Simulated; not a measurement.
CH₆FSi₂ (`C[SiH](F)[SiH2]`) radical, one more setting.

```yaml
crystal:
  periodic: [false, false, false]
  atoms:
    - {symbol: C, position_ang: [0.076513, 1.465611, 0.241162]}
    - {symbol: Si, position_ang: [-0.388544, -0.284923, 0.666014]}
    - {symbol: F, position_ang: [0.263750, -0.631790, 2.095409]}
    - {symbol: Si, position_ang: [0.343785, -1.879094, -0.871093]}
    - {symbol: H, position_ang: [-0.393673, 1.763053, -0.699696]}
    - {symbol: H, position_ang: [-0.259764, 2.149292, 1.025285]}
    - {symbol: H, position_ang: [1.157797, 1.569823, 0.130163]}
    - {symbol: H, position_ang: [-1.863416, -0.419397, 0.808925]}
    - {symbol: H, position_ang: [-0.587154, -2.077677, -2.016195]}
    - {symbol: H, position_ang: [1.733906, -1.705899, -1.376873]}
basis:
  gaussian: {orbitals: cc-pVDZ}
magnetization: {spin_polarized: true, initial_magnetization: 3}
hamiltonian: {xc: {name: B3LYP}}
accuracy: high
output: {forces: true}
```

```sh
$ dft run in.yaml --threads 4 --pin off --events-out ev --progress --plain --max-ram 10444MiB
```

Shortened log:

```
Functional definition: B3LYP
2203 factors; integrals over basis functions are off by at most 3.8e-9 eV
mean field evaluation 1: about -19595.5373 eV, gradient 3.7e1 eV
mean field evaluation 2: about -19581.6948 eV, gradient 6.1e1 eV
mean field evaluation 4: about -19601.8090 eV, gradient 4.9e0 eV
mean field evaluation 8: about -19602.1082 eV, gradient 5.4e-1 eV
mean field evaluation 16: about -19602.1123 eV, gradient 1.0e-2 eV
mean field evaluation 32: about -19602.1123 eV, gradient 7.3e-6 eV
mean field -19602.11229522 eV, -720.3643400604 hartree, gradient 4.1e-8 eV, S^2 3.753097; 4 other end points of the search recorded, 0 dependent functions left out
reference -19602.11233984 eV, -720.3643417000 hartree; 26, 23 occupied and 68, 71 virtual orbitals, 2203 factors
Total energy: -19602.11233984 eV, -720.3643417000 hartree
Atom 0 at     0.076513     1.465611     0.241162 Å, force     0.271081     0.100691    -0.880856 eV/Å
Atom 1 at    -0.388544    -0.284923     0.666014 Å, force    -0.464224     1.274224    -1.274691 eV/Å
Atom 2 at     0.263750    -0.631790     2.095409 Å, force     0.430599    -0.710026     2.046994 eV/Å
Atom 3 at     0.343785    -1.879094    -0.871093 Å, force     0.326457    -0.478012     0.697079 eV/Å
Atom 4 at    -0.393673     1.763053    -0.699696 Å, force    -0.129874     0.198949    -0.281229 eV/Å
Atom 5 at    -0.259764     2.149292     1.025285 Å, force    -0.173331     0.012782     0.434745 eV/Å
Atom 6 at     1.157797     1.569823     0.130163 Å, force     0.269886     0.097518     0.036342 eV/Å
Atom 7 at    -1.863416    -0.419397     0.808925 Å, force    -0.382121    -0.435134     0.575231 eV/Å
Atom 8 at    -0.587154    -2.077677    -2.016195 Å, force    -0.604669    -0.089281    -1.195984 eV/Å
Atom 9 at     1.733906    -1.705899    -1.376873 Å, force     0.456195     0.028289    -0.157631 eV/Å
Dipole moment:    -0.073143     0.276645    -0.288142 e Å
```

It took 8 s on 4 threads of an AMD EPYC 7B13 on a shared host, with 0.59 GiB of host memory at the peak.
